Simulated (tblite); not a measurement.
C4H6FN2O (doublet state).
Geometry (GFN2-xTB, Å), atoms numbered from 1 in this order:
```
atom  x, y, z in Å
F1     2.4947   -1.3680   -0.4473
C2     2.1772   -0.0360   -0.3049
O3     0.9090    0.2196   -0.7404
C4    -0.1509   -0.3608    0.0363
C5    -1.4366   -0.3844   -0.7238
C6    -2.3026    0.4350   -0.0544
N7    -1.7631    0.9724    1.0453
N8    -0.5366    0.4569    1.1660
H9     2.8639    0.5300   -0.9435
H10    2.3422    0.1925    0.7614
H11    0.1794   -1.3575    0.3763
H12   -1.5799   -0.9260   -1.6335
H13   -3.3147    0.6783   -0.3126
H14    0.1175    0.9476    1.7531
```

Computed geometry: GFN2-xTB, gas phase. This method treats the open shell by occupation alone, without spin polarisation.

Masses are those of the commonest isotopes; rigid-rotor values at the optimised geometry. The values belong to one conformer with, in the numbering `[F:1][CH2:2][O:3][C@@H:4]1[CH:5][CH:6]=[N:7][NH:8]1`, F1–C2–O3–C4 67°, C2–O3–C4–C5 -163°.

(1) What are A, B and C (cm⁻¹)?

(2) What kind of rotor is it?

(3) What does the inertial defect say?

(4) Give the other two planar moments, Paa and Pbb, and the rms extents of the mass along the axes.

(5) Where do the levels up to J = 2 lie, in MHz?

(6) Estimate the classical rotational partition function at 25 K, 100 K and 500 K.

Results:

(1) Ia = 83.64, Ib = 414.23, Ic = 452.46 u·Å²; 505379 MHz·u·Å²/I gives 6042, 1220 and 1117 MHz, that is A = 0.20154, B = 0.04070, C = 0.03726 cm⁻¹.

(2) A near-prolate asymmetric top: κ = (2 × 1220 − 6042 − 1117)/(6042 − 1117) = -0.96.

(3) Not planar: Δ = Ic − Ia − Ib = -45.42 u·Å². For a rigid frame Δ = −2 Σ m c², so Σ m c² = 22.71 u·Å² lies off the ab plane: 3.66 from hydrogen and 19.04 from heavier atoms. The atom farthest from that plane is 1.37 Å away.

(4) Paa = Σ m a² = (Ib + Ic − Ia)/2 = 391.52 and Pbb = Σ m b² = (Ia + Ic − Ib)/2 = 60.94 u·Å². With the mass M = 117.05 u, the rms extents √(P/M) along a, b and c are 1.83, 0.72, 0.44 Å.

(5) Above 0(0,0):
J = 1: 1(0,1) 2337, 1(1,1) 7159, 1(1,0) 7262
J = 2: 2(0,2) 7009, 2(1,2) 11730, 2(1,1) 12039, 2(2,1) 26505, 2(2,0) 26507

(6) Point group C1, symmetry number σ = 1; q = (√π/σ)·√((kT/h)³/(ABC)), k/h = 20836.6 MHz/K: 7340 at 25 K, 58800 at 100 K, 657000 at 500 K.

For this open shell read J as N, the rotation without spin; fine and hyperfine splittings come on top. Its GFN2-xTB frequencies are all real (lowest 43 cm⁻¹). Zero-point vibration and centrifugal distortion are left out.

Wall times with 14 atoms in the input: GFN2-xTB harmonic vibrations run, 0.36 s; GFN2-xTB geometry optimisation, 0.52 s. They ran on one thread of Arm Neoverse V1. The times give a sense of scale, and aren't a controlled comparison. The hosts were shared with other jobs.
